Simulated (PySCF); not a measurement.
Geometry (Å), atoms numbered from 1 in this order:
```xyz
24

Sn    1.053    1.574   -0.187
H     1.192    1.671    1.529
C     2.945    1.336   -1.158
H     3.458    0.453   -0.752
H     3.576    2.222   -1.001
H     2.786    1.192   -2.236
C    -0.149    3.152   -0.997
H    -1.146    3.131   -0.536
H    -0.252    3.013   -2.082
H     0.317    4.129   -0.802
O     0.068   -0.107   -0.597
Si   -0.749   -1.225    0.318
C     0.413   -2.017    1.569
C    -1.419   -2.528   -0.851
C    -2.166   -0.395    1.239
H    -0.106   -2.773    2.180
H     0.829   -1.263    2.258
H     1.257   -2.513    1.063
H    -0.598   -3.017   -1.398
H    -1.979   -3.307   -0.308
H    -2.095   -2.075   -1.593
H    -1.793    0.380    1.929
H    -2.862    0.087    0.534
H    -2.739   -1.122    1.837
```

PySCF 2.14 calculation with KT2/pcSseg-1 (def2-TZVP on Sn) with gauge-including orbitals and geometry from PBE0-D3(BJ)/def2-SVP; scalar relativity only through the core potential, one computed conformer, no solvent model, one averaged value for each set of equivalent atoms.

References, each an isolated molecule treated in the same way: 13C and 1H and 29Si vs TMS; 17O against H2O.

| atoms | nucleus | count | δ (ppm) |
| --- | --- | --- | --- |
| H2 | 1H | 1 | 6.02 |
| Si12 | 29Si | 1 | ? |
| H4/H5/H6/H8/H9/H10 | 1H | 6 | ? |
| C3/C7 | 13C | 2 | -1.8 |
| C13/C14/C15 | 13C | 3 | 2.6 |
| O11 | 17O | 1 | 66.7 |
| H16/H17/H18/H19/H20/H21/H22/H23/H24 | 1H | 9 | 0.04 |

Q: Complete the table.

A: 
- H4/H5/H6/H8/H9/H10: 0.40 ppm, hydrogen on a carbon bonded to Sn
- Si12: 19.1 ppm, silicon bonded to 3 C, O

Sn is described by an effective core potential, so it has no shielding of its own here; spin–orbit effects on the atoms bonded to it, which can be large, are absent, and the values of these neighbours are rough. Shifts are as computed, not scaled to solution data. Of 1211 compounds with measured shifts, 218 miss one by over three times the rms of a fit or turn the order of signals round; such compounds aren't used in these exercises. Experimental scales use liquid or dissolved standards, which lie at an offset from isolated H2O (liquid H2O: subtract about 36 ppm).

Time and hardware: the KT2/pcSseg-1 Sn:def2-TZVP NMR shielding run behind this (24 atoms in its input) took 91 s on one thread of Arm Neoverse V1, with a peak memory of 1.1 GiB. The host was shared, so the time is rough.
